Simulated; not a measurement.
The numbers below are computed, except where a source is named.
Coulomb parameter of the 6d shell of the bohrium ion Bh+ in the model configuration [Rn] 5f14 6d4.5 7s1.5, as a second difference U = [E(n + 0.5) + E(n - 0.5) - 2 E(n)] / (0.5)^2 with all orbitals relaxed. "Bare": the charge of the atom changes with n. "Screened": the 7s shell takes up the change at fixed total charge, which measures U(6d,6d) + U(7s,7s) - 2 U(6d,7s). Level of theory: Dirac Kohn-Sham, PBEsol, spin-unpolarised, spherical densities, finite nucleus; open shells are shared between the two j in proportion to 2j + 1; Fermi nuclear charge, rms radius 5.97 fm (estimated from 0.836 A^(1/3) + 0.57 fm) (a radial shooting solver on a logarithmic mesh with Libxc functionals).

case                   configuration  E - E(n) (eV)
start          [Rn] 5f14 6d4.5 7s1.5          0.000
bare +0.5        [Rn] 5f14 6d5 7s1.5         -5.179
bare -0.5        [Rn] 5f14 6d4 7s1.5          7.459
screened +0.5      [Rn] 5f14 6d5 7s1          1.094
screened -0.5      [Rn] 5f14 6d4 7s2         -1.003

U(bare) = 9.117 eV, U(screened by 7s) = 0.367 eV.

Run times: 5 timed runs behind this took 0.38 to 0.39 s of wall time each (median 0.38 s), on one thread (processor not recorded).
